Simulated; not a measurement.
[Mn(C5H4Me)2]+ (C₁₂H₁₄Mn⁺). Charge 1, multiplicity 5. Geometry PBE-D4/def2-SVP; atoms count from 1.

Cartesian coordinates in Å:
```
Mn 0.002 0.004 0.001
C -0.274 0.663 -2.164
C 0.747 0.548 -3.251
C -1.314 -0.295 -1.866
C -2.094 0.221 -0.800
C -1.587 1.543 -0.466
C -0.493 1.821 -1.319
H 1.663 1.128 -3.027
H 0.324 0.961 -4.193
H 1.024 -0.503 -3.455
H -1.441 -1.271 -2.353
H -2.956 -0.269 -0.328
H -2.001 2.210 0.302
H 0.115 2.735 -1.325
C 0.273 -0.665 2.163
C -0.752 -0.558 3.247
C 0.498 -1.819 1.314
C 1.594 -1.534 0.466
C 2.097 -0.213 0.808
C 1.311 0.297 1.872
H -1.028 0.493 3.459
H -0.334 -0.981 4.186
H -1.669 -1.134 3.014
H -0.108 -2.735 1.315
H 2.012 -2.197 -0.304
H 2.959 0.281 0.341
H 1.433 1.271 2.364
```

Single mean-field runs in def2-TZVP are fitted with def2-universal-jkfit. The charge 1 quintet is spin-contaminated (final ⟨S²⟩ up to 6.26, 6.00 for a pure state). At PBE0-D4/def2-TZVP a triplet of charge 1 lies 0.22 eV below the quintet, each at its own geometry.

**Question.** Estimate the Mulliken populations from the PBE0/def2-TZVP orbitals of the program.

**Answer.** 
```
atom  charge (e)  spin (α − β)  d electrons
 Mn1        0.44          4.35         5.41
  C2        0.14         -0.17            –
  C3       -0.44          0.01            –
  C4       -0.18          0.08            –
  C5       -0.14         -0.09            –
  C6       -0.14         -0.07            –
  C7       -0.17          0.06            –
  H8        0.16          0.00            –
  H9        0.19         -0.01            –
 H10        0.16          0.00            –
 H11        0.17          0.00            –
 H12        0.18          0.01            –
 H13        0.18          0.00            –
 H14        0.17          0.00            –
 C15        0.14         -0.17            –
 C16       -0.44          0.01            –
 C17       -0.17          0.07            –
 C18       -0.14         -0.07            –
 C19       -0.14         -0.09            –
 C20       -0.18          0.08            –
 H21        0.16          0.00            –
 H22        0.19         -0.01            –
 H23        0.16          0.00            –
 H24        0.17          0.00            –
 H25        0.18          0.00            –
 H26        0.18          0.01            –
 H27        0.17          0.00            –
```
Mulliken values depend strongly on the basis.

**Question.** Where does the spin sit?

**Answer.** Summed by element: Mn 4.35, C -0.33, H -0.02, of 4 unpaired in all. Largest on single atoms: Mn1 4.35, C15 -0.17, C2 -0.17.

**Question.** And the Mayer bond orders between heavy atoms (over 0.3)?

**Answer.** Mn1–C2 0.33 (2.28 Å); Mn1–C4 0.30 (2.30 Å); Mn1–C5 0.36 (2.25 Å); Mn1–C6 0.35 (2.26 Å); Mn1–C7 0.31 (2.30 Å); Mn1–C15 0.33 (2.28 Å); Mn1–C17 0.31 (2.30 Å); Mn1–C18 0.35 (2.26 Å); Mn1–C19 0.36 (2.25 Å); Mn1–C20 0.30 (2.30 Å); C2–C3 1.01 (1.50 Å); C2–C4 1.12 (1.45 Å); C2–C7 1.10 (1.45 Å); C4–C5 1.31 (1.42 Å); C5–C6 1.11 (1.45 Å); C6–C7 1.32 (1.42 Å); C15–C16 1.01 (1.50 Å); C15–C17 1.10 (1.45 Å); C15–C20 1.12 (1.45 Å); C17–C18 1.32 (1.42 Å); C18–C19 1.11 (1.45 Å); C19–C20 1.31 (1.42 Å).
